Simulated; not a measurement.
`C[O][Al]([F])[F]` + `F[SiH2][SiH2]Cl` → `[F][Al]([F])[F]` + `CO[SiH2][SiH2]Cl`  (redistribution)

Program: an electronic-structure code. Geometries: PBE0-D4/def2-TZVP. ΔE: electronic, gas phase. CCSD(T)/CBS adds triple-zeta CCSD(T) − MP2 to the extrapolated MP2 energy (def2 sets, frozen cores). This one scheme is used for every species. DFT in def2-TZVPP. B3LYP here is the variant with VWN-RPA as its local correlation; programs differ in this. Each species was taken in one conformer, which may not be the lowest.

```csv
level,ΔE (kJ/mol),difference from CCSD(T)/CBS
r2SCAN-D4,-6.4,4.2
PBE0-D4,-7.4,3.2
B3LYP-D4,-5.7,4.9
B2PLYP,-6.1,4.5
PBE,-5.3,5.3
PBE0,-5.7,4.9
B3LYP,-2.8,7.8
HF/def2-TZVPP,-2.5,8.1
MP2/def2-TZVPP,-12.0,-1.4
SCS-MP2/def2-TZVPP,-9.5,1.1
CCSD/def2-TZVPP,-8.8,1.8
CCSD(T)/def2-TZVPP,-10.1,0.5
HF/def2-QZVPP,-3.5,7.1
MP2/def2-QZVPP,-12.6,-2.0
HF/CBS(def2),-3.7,6.9
MP2/CBS(def2),-12.5,-1.9
CCSD(T)/CBS,-10.6,0
```

Largest T1 diagnostic among the species: 0.013.

In def2-TZVPP, CCSD(T) changes the Hartree–Fock value by −7.6 kJ/mol (the triples alone add −1.3 kJ/mol) and MP2 changes it by −9.5 kJ/mol.

CCSD(T)/CBS has its own doubt, a few kJ/mol and more with outer-core shells, so smaller differences from it don't rank the levels.

Wall-clock times of runs on species here (4 to 12 atoms): PBE0-D4/def2-TZVPP single point (4 runs), 0.35 to 4.3 s each; PBE0-D4/def2-TZVP vibrational analysis (2 runs), 1.7 to 3.2 min each. They ran on 2 to 4 threads of various AMD EPYC and Arm Neoverse processors (where recorded). Some hosts were shared with other jobs. The program was a development build.
